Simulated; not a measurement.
Two members of one family (AlH3 adduct), computed with an electronic-structure code in the gas phase. The two geometries come from different levels. Binding counts from free atoms in the multiplicity of their measured ground term, without zero-point energy. A dash marks a value that wasn't run or was left out as unsound. The structures are stationary points that may keep the symmetry of their start. Remarks come from the PBE and PBE0 runs and from stability tests at other levels; not every state was tested. HOMO above LUMO (over both spins in singlets and doublets, within one spin in higher multiplets; at PBE or PBE0), or a gap under 0.15 eV within one spin, warns that the state may not be the lowest or that an electron is smeared out.

First: Al(NH2Me)H3 (singlet, charge 0, r2SCAN-D4/def2-TZVP geometry).

```xyz
11

Al    1.4209    0.0050   -0.7682
N    -0.5064    0.4318   -0.2366
C    -0.9869   -0.3417    0.9312
H    -1.1060    0.2590   -1.0406
H    -0.5720    1.4293   -0.0455
H    -2.0175   -0.0932    1.1932
H    -0.9117   -1.4016    0.6947
H    -0.3315   -0.1309    1.7749
H     1.2658   -1.5613   -1.0793
H     2.1633    0.4087    0.5954
H     1.5820    0.9949   -2.0192
```

```tsv
level	HOMO (eV)	LUMO (eV)	gap (eV)	vertical triplet (eV)	binding per atom (eV)
PBE-D4/def2-TZVP	-6.12	-0.91	5.20	–	3.26
r2SCAN-D4/def2-TZVP	-6.42	-0.31	6.11	5.89	3.25
B3LYP-D4/6-31G	-7.13	0.09	7.22	–	3.17
PBE0-D4/def2-SVP	-7.31	0.35	7.66	–	3.25
PBE0-D4/def2-TZVP	-7.37	-0.09	7.28	6.07	3.23
```

Remarks: gap within one spin near zero at PBE or PBE0 (triplet), HOMO above LUMO (triplet).

Second: Al(OMe2)H3 (singlet, charge 0, PBE0-D4/def2-SVP geometry).

```xyz
13

Al   -1.066   -1.452   -0.411
O    -0.100    0.272   -0.083
C     1.040    0.587   -0.868
C    -0.074    0.802    1.233
H     0.880    0.149   -1.861
H     1.951    0.164   -0.414
H     1.137    1.681   -0.955
H     0.777    0.388    1.799
H     0.005    1.900    1.186
H    -1.016    0.517    1.715
H    -2.412   -1.122    0.396
H    -0.039   -2.479    0.278
H    -1.082   -1.408   -2.014
```

Q: What does the change do? Estimate second minus first.

A: 
```
              level  Δ HOMO (eV)  Δ LUMO (eV)  Δ gap (eV)  Δ vertical triplet (eV)  Δ binding per atom (eV)
   PBE-D4/def2-TZVP         0.01         0.22        0.21                        –                     0.20
r2SCAN-D4/def2-TZVP         0.01         0.05        0.04                    -0.09                     0.20
     B3LYP-D4/6-31G         0.00         0.17        0.18                        –                     0.18
   PBE0-D4/def2-SVP         0.00         0.10        0.10                        –                     0.21
  PBE0-D4/def2-TZVP         0.01         0.25        0.24                    -0.09                     0.19
```

Remarks: gap within one spin near zero at PBE or PBE0 (triplet), HOMO above LUMO (triplet).

Wall time of the runs: B3LYP-D4/6-31G single point (2 runs, 11 to 13 atoms), 0.45 to 1.3 s each; PBE0-D4/def2-SVP single point (2 runs, 11 to 13 atoms), 0.55 to 1.7 s each; PBE-D4/def2-TZVP single point (2 runs, 11 to 13 atoms), 0.8 to 2.3 s each; PBE0-D4/def2-TZVP single point (6 runs, 11 to 13 atoms), 1.2 to 15 s each; r2SCAN-D4/def2-TZVP relaxation (11 atoms), 6 s; r2SCAN-D4/def2-TZVP single point (5 runs, 11 to 13 atoms), 1.6 to 11 s each; PBE0-D4/def2-SVP relaxation (13 atoms), 28 s. They ran on 4 threads of Arm Neoverse N1 or Arm Neoverse V2. Launch command: `dft run in.yaml --threads 4 --pin off --events-out ev --progress --plain --max-ram 3916MiB`. The times give a sense of scale, and aren't a controlled comparison. The hosts were shared, so the times are rough. The program was a development build.
